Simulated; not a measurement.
Reactions of `CCBN[SiH3]`.

Calculated with an electronic-structure code (gas phase, PBE0-D4/def2-TZVP geometries, no zero-point term in ΔE). CCSD(T)/CBS is the MP2 limit (def2-TZVPP, def2-QZVPP) plus CCSD(T) − MP2 in def2-TZVPP, frozen cores. This one scheme is used for every species. Functionals use def2-TZVPP. One conformer a species, not always the lowest.

```tsv
reaction	r2SCAN-D4 (kJ/mol)	HF/CBS(def2) (kJ/mol)	ωB97M-V (kJ/mol)	CCSD(T)/CBS(def2) (kJ/mol)
`CCBN[SiH3]` + H₂ → `CBN[SiH3]` + CH₄	-80	-92	-79	-77
`CCBN[SiH3]` + H–F → `FBN[SiH3]` + ethane	-151	-171	-148	-139
`CCBN[SiH3]` + `NCS` → `CCNCS` + `BN[SiH3]`	52	48	51	51
`CCBN[SiH3]` → `BN([SiH3])CC`	65	67	62	61
`CCBN[SiH3]` + `BN` → `BNBN[SiH3]` + ethane	-75	-80	-75	-75
`CCBN[SiH3]` + H₂O → `CCBO` + `N[SiH3]`	-9	-16	-8	-2
`CCBN[SiH3]` + CH₃NH₂ → `CCBNC` + `N[SiH3]`	-19	-10	-18	-16
`CCBN[SiH3]` → `BN[SiH3]` + ethylene	153	114	146	142
`CCBN[SiH3]` + H₂ → `BN[SiH3]` + ethane	-22	-49	-25	-24
`CCBN[SiH3]` → `CBN[SiH2]C`	-62	-47	-59	-57
```

Largest T1 diagnostic: 0.013, for `BNBN[SiH3]`.

Wall times of runs on species here: MP2/def2-QZVPP single point (12 runs), 4.9 to 62 s each. They ran on 2 to 4 threads of various Arm Neoverse and Intel Xeon processors (where recorded). Some shared hosts; development build.
